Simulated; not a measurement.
Program: an electronic-structure code.

Input:

```yaml
crystal:
  periodic: [false, false, false]
  atoms:
    - { symbol: B, position_ang: [-0.096691, -0.090927, 0.00353] }
    - { symbol: F, position_ang: [-0.212852, -0.87668, 1.102314] }
    - { symbol: O, position_ang: [1.1093, -0.074009, -0.657717] }
    - { symbol: H, position_ang: [1.75424, -0.649593, -0.233046] }
    - { symbol: F, position_ang: [-1.205449, 0.122053, -0.706056] }
    - { symbol: O, position_ang: [-0.017571, 1.575367, 0.918555] }
    - { symbol: H, position_ang: [0.838932, 1.943697, 0.657458] }
    - { symbol: H, position_ang: [0.029392, 1.394792, 1.868462] }
basis:
  gaussian: { orbitals: def2-SVP }
hamiltonian:
  xc: cam_b3lyp
  dispersion: d4
neb:
  order_check: false
  images: 7
  f_tol: 0.05
  max_iterations: 8
  final_atoms:
    - { symbol: B, position_ang: [0.21167711, 0.45569936, -0.24232486] }
    - { symbol: F, position_ang: [-0.47888664, -0.28447366, 2.29957762] }
    - { symbol: O, position_ang: [1.44353728, 0.01191857, -0.56148097] }
    - { symbol: H, position_ang: [1.43712879, -0.7924046, -1.09391187] }
    - { symbol: F, position_ang: [-0.88567995, -0.12717223, -0.69854718] }
    - { symbol: O, position_ang: [0.05865079, 1.55913589, 0.55116206] }
    - { symbol: H, position_ang: [0.90995395, 1.95194134, 0.78237971] }
  initial_path: idpp
```

Run as:

```bash
$ dft run input.yaml --threads 2 --pin off --max-ram 3072MiB --backend cpu --events-out ev --progress --plain --runs-dir out
```

Q: What happens when this is run?

A: The input was rejected before any iteration.

```
Error: invalid value for `neb.final_atoms`: lists 7 atoms but crystal.atoms has 8 — the final endpoint must contain the same atoms in the same order
```

Timing: the CAM-B3LYP-D4/def2-SVP path search behind this (8 atoms in its input) lasted 0.03 s of wall time on 2 threads of Arm Neoverse V1. The host was shared with other jobs. The program was a development build.
